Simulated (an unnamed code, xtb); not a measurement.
One start, two levels: SiCl2(OH)2, start shape: square planar, trans Cl/O, Cl/O.

```xyz
7

Si    -0.2582     0.2339    -0.1065
Cl    -0.3693     1.7825    -1.5279
Cl    -2.2571     0.5966     0.4448
O     -0.1659    -1.0530     1.0747
H     -0.4159    -1.9304     0.7454
O      1.4028    -0.0675    -0.5646
H      2.0637     0.4378    -0.0658
```
Charge 0, spin multiplicity 1.

With GFN2-xTB as run in xtb the first stationary point (minimum) lies 54.4 kcal/mol below the start; the intended bonds are there, in a shape that is tetrahedral; point group C2.

Q: What does B3LYP (VWN5)-D3(BJ)/def2-TZVP, restricted as run in the unnamed code give from the same start?

A: The same connectivity: the first stationary point (minimum) lies 80.3 kcal/mol below the start; the intended bonds are there, in a shape that is tetrahedral; point group C2.
Bond lengths (Å): Si1–Cl2 2.054, Si1–Cl3 2.054, Si1–O4 1.619, Si1–O6 1.619, O4–H5 0.961, O6–H7 0.961; angles (°): Cl2–Si1–Cl3 106.8, Cl2–Si1–O4 110.1, Cl2–Si1–O6 112.0, Cl3–Si1–O4 112.0, Cl3–Si1–O6 110.1, O4–Si1–O6 105.8, Si1–O4–H5 118.7, Si1–O6–H7 118.7.  Bonds are judged by distance (1.2 times the sum of covalent radii, 1.32 for bridging hydrogen, 1.5 where pieces are held stiffly; atoms across a flat four-ring of two O, N, S or halogen bridges, and doubly bridged s-block atoms, are not joined).
